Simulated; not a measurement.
Results of a calculation; reference values are marked as such.
Species: Db14+. Configuration: [Rn] 5f5. Code: a radial shooting solver on a logarithmic mesh with Libxc functionals. Model: scalar-relativistic Kohn-Sham, r2SCAN, spin-polarised, spherical densities, finite nucleus; open shells are filled with parallel spins first (spin-orbit coupling, left out, can overturn this in heavy ions); meta-GGA in the generalised Kohn-Sham scheme; Fermi nuclear charge, rms radius 5.96 fm (estimated from 0.836 A^(1/3) + 0.57 fm).

Unscreened Slater integrals over Kohn-Sham orbitals (cm^-1). They are taken over the spin-up orbitals. Empty in this configuration: 6d.

integral    value
F0(6p,6p)  173890
F2(6p,6p)   95825
F0(6p,5f)  199890
F2(6p,5f)   85396
G2(6p,5f)   38415
G4(6p,5f)   32060
F0(6p,6s)  184790
G1(6p,6s)  115430
F0(6p,5d)  206390
F2(6p,5d)   77826
G1(6p,5d)   21813
G3(6p,5d)   22086
F0(6p,6d)  160030
F2(6p,6d)   85016
G1(6p,6d)  100400
G3(6p,6d)   64800
F0(5f,5f)  262670
F2(5f,5f)  136200
F4(5f,5f)   91862
F6(5f,5f)   68711
F0(5f,6s)  221160
G3(5f,6s)   55189
F0(5f,5d)  280710
F2(5f,5d)  144510
F4(5f,5d)   97458
G1(5f,5d)  179310
G3(5f,5d)  113660
G5(5f,5d)   82358
F0(5f,6d)  178290
F2(5f,6d)   66685
F4(5f,6d)   36690
G1(5f,6d)   22099
G3(5f,6d)   21864
G5(5f,6d)   18436
F0(6s,6s)  199640
F0(6s,5d)  230210
G2(6s,5d)   40643
F0(6s,6d)  167470
G2(6s,6d)   58497
F0(5d,5d)  303890
F2(5d,5d)  161240
F4(5d,5d)  110910
F0(5d,6d)  183150
F2(5d,6d)   59790
F4(5d,6d)   30410
G0(5d,6d)   12013
G2(5d,6d)   16174
G4(5d,6d)   14394
F0(6d,6d)  149950
F2(6d,6d)   81870
F4(6d,6d)   57054

Derived for the open shells (J is the average intra-shell exchange parameter used in DFT+U). 5f: F4/F2 = 0.674, F6/F2 = 0.505, J = (286 F2 + 195 F4 + 250 F6)/6435 = 11510 cm^-1.

The run behind this took 0.24 s (wall time) on one thread (processor not recorded).
